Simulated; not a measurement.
Reactions of AlB$_{2}$H$_{7}$OSi (`B[SiH2][B](O)[AlH2]`).

Calculated with an electronic-structure code (gas phase, PBE0-D4/def2-TZVP geometries, no zero-point term in ΔE). CCSD(T)/CBS adds triple-zeta CCSD(T) − MP2 to the extrapolated MP2 energy (def2 sets, frozen cores). This one scheme is used for every species. DFT in def2-TZVPP. B3LYP here is the variant with VWN-RPA as its local correlation; programs differ in this. Each species was taken in one conformer, which may not be the lowest. Close contacts that the SMILES don't draw, and that count in the energies: Cl···Al 2.60 Å in `O[B]([AlH2])CCl`.

| reaction | HF/CBS(def2) (kcal/mol) | PBE-D4 (kcal/mol) | B3LYP-D4 (kcal/mol) | CCSD(T)/CBS(def2) (kcal/mol) |
| --- | --- | --- | --- | --- |
| `B[SiH2][B](O)[AlH2]` + `C[SiH](F)CCl` → `B[SiH2][SiH](C)F` + `O[B]([AlH2])CCl` | -16.6 | -8.4 | -11.1 | -11.9 |
| `B[SiH2][B](O)[AlH2]` + `CCNC` → `CC[N](C)[AlH2]` + `B[SiH2]BO` | -37.9 | -25.0 | -32.1 | -32.9 |
| `B[SiH2][B](O)[AlH2]` + HCl → `B[SiH2]Cl` + `O[BH][AlH2]` | -40.9 | -16.9 | -25.7 | -26.8 |
| `B[SiH2][B](O)[AlH2]` + `C=CCC` → `B[SiH2]BO` + `CC/C=[CH]/[AlH2]` | -21.7 | -6.3 | -12.7 | -13.5 |
| `B[SiH2][B](O)[AlH2]` + `FCCl` → `O[B]([AlH2])CCl` + `B[SiH2]F` | -70.2 | -49.4 | -58.3 | -62.4 |
| `B[SiH2][B](O)[AlH2]` + `O[SiH3]` → `O[BH][AlH2]` + `B[SiH2][SiH2]O` | -12.3 | -0.6 | -4.7 | -5.1 |
| `B[SiH2][B](O)[AlH2]` + `N=C(N)O` → `N=C(O)[NH][AlH2]` + `B[SiH2]BO` | -45.5 | -27.8 | -35.9 | -37.2 |
| `B[SiH2][B](O)[AlH2]` + `CC(C)(C)O` → `CC(C)(C)[O][AlH2]` + `B[SiH2]BO` | -53.1 | -34.4 | -43.8 | -43.5 |
| `B[SiH2][B](O)[AlH2]` + `C=C(N)[SiH3]` → `C=C([SiH3])[NH][AlH2]` + `B[SiH2]BO` | -41.8 | -26.3 | -34.1 | -35.0 |
| `B[SiH2][B](O)[AlH2]` + SiH₄ → `B[SiH2][SiH3]` + `O[BH][AlH2]` | -14.5 | -1.4 | -5.9 | -6.9 |

Largest T1 diagnostic: 0.020, for `B[SiH2][B](O)[AlH2]`.

Wall-clock times of runs on species here (2 to 17 atoms): PBE-D4/def2-TZVPP single point (24 runs), 0.25 to 8 s each on 2 to 4 threads, plus one NVIDIA H100 GPU for one of the runs; PBE0-D4/def2-TZVP vibrational analysis (16 runs), 1.5 s to 3.8 min each on 2 to 4 threads. They ran on various AMD EPYC, Arm Neoverse and Intel Xeon processors (where recorded). Some hosts and some GPUs were shared, and the program was a development build.
